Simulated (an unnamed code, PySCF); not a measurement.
Zn(NH2)(SMe) (CH₅NSZn), SMILES C[S][Zn][NH2]. Atoms are numbered in the order given.

```xyz
9

Zn    -0.1057     0.3477     0.5826
N     -1.5945     1.0626     1.3205
H     -2.3053     0.4833     1.7563
H     -2.0381     1.8895     0.9329
S      1.7308    -0.4693    -0.2181
C      1.0951    -1.2446    -1.7485
H      0.3610    -2.0360    -1.5383
H      1.9531    -1.7053    -2.2592
H      0.6495    -0.5075    -2.4324
```
Charge 0, spin multiplicity 1.

Geometry optimised at ωB97X-D3(BJ)/def2-SVP. The structure was generated by enumeration; whether it is a known compound was not checked. The values are those of a single conformer.

Two levels are set side by side: PBE-D3(BJ)/def2-SVP (unnamed code) and ωB97X-D3(BJ)/def2-SVP (PySCF). Each level has its own optimised geometry; the coordinates shown are those of the second. Frequencies come from the Hessian of PySCF at each geometry. Differences are taken from unrounded values.

```
quantity                            ωB97X-D3(BJ)
----------------------------------  ------------
mean bond length (Å)                       1.391
bond Zn1–N2 (Å)                            1.809
bond Zn1–S5 (Å)                            2.164
bond S5–C6 (Å)                             1.830
bond N2–H3 (Å)                             1.015
bond N2–H4 (Å)                             1.015
bond C6–H7 (Å)                             1.100
bond C6–H8 (Å)                             1.100
bond C6–H9 (Å)                             1.100
highest harmonic wavenumber (cm⁻¹)          3700
mean harmonic wavenumber (cm⁻¹)             1333
zero-point energy (kcal/mol)               40.01
```

Problem. What does PBE-D3(BJ) give, and how far is it from ωB97X-D3(BJ)? (Estimate from the structure and the level; the computed values follow.)

Solution. 
```
quantity                            PBE-D3(BJ)  PBE-D3(BJ) minus ωB97X-D3(BJ)
----------------------------------  ----------  -----------------------------
mean bond length (Å)                     1.404                          0.013
bond Zn1–N2 (Å)                          1.832                          0.023
bond Zn1–S5 (Å)                          2.178                          0.014
bond S5–C6 (Å)                           1.844                          0.015
bond N2–H3 (Å)                           1.029                          0.013
bond N2–H4 (Å)                           1.029                          0.013
bond C6–H7 (Å)                           1.107                          0.008
bond C6–H8 (Å)                           1.107                          0.008
bond C6–H9 (Å)                           1.107                          0.008
highest harmonic wavenumber (cm⁻¹)        3512                           -188
mean harmonic wavenumber (cm⁻¹)           1288                            -45
zero-point energy (kcal/mol)             38.67                          -1.35
```

GGA bonds tend to be longer and softer than those of functionals with exact exchange. Differences between two approximate levels are no errors against the true value.
